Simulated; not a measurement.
Valence configurations of Lr+ (all share [Rn]). Method: scalar-relativistic Kohn-Sham, r2SCAN, spin-unpolarised, spherical densities, finite nucleus; meta-GGA in the generalised Kohn-Sham scheme; Fermi nuclear charge, rms radius 5.95 fm (estimated from 0.836 A^(1/3) + 0.57 fm); computed with a radial shooting solver on a logarithmic mesh with Libxc functionals. Order these by energy: 5f13 7s1 7p2; 5f12 7s2 7p2; 5f12 6d1 7s2 7p1; 5f13 6d1 7p2; 5f14 6d1 7s1; 5f14 7s1.5 7p0.5; 5f14 7s2; 5f13.5 6d1 7s1 7p0.5; 5f13 6d1 7s1 7p1; 5f13 7s2 7p1.

Answer. From the lowest, in eV above it: 5f14 7s2 0.000; 5f14 7s1.5 7p0.5 2.881; 5f14 6d1 7s1 3.636; 5f13.5 6d1 7s1 7p0.5 11.220; 5f13 7s2 7p1 18.057; 5f13 6d1 7s1 7p1 20.536; 5f13 7s1 7p2 24.662; 5f13 6d1 7p2 26.689; 5f12 6d1 7s2 7p1 37.504; 5f12 7s2 7p2 43.552. NIST lists [Rn] 5f14 7s2 as the ground configuration; this level of theory agrees among the configurations tried. The energies are those of spherical spin-averaged densities, not of single terms.

Timing: 10 timed runs behind this took 0.17 to 0.21 s of wall time each (median 0.2 s), on one thread (processor not recorded).
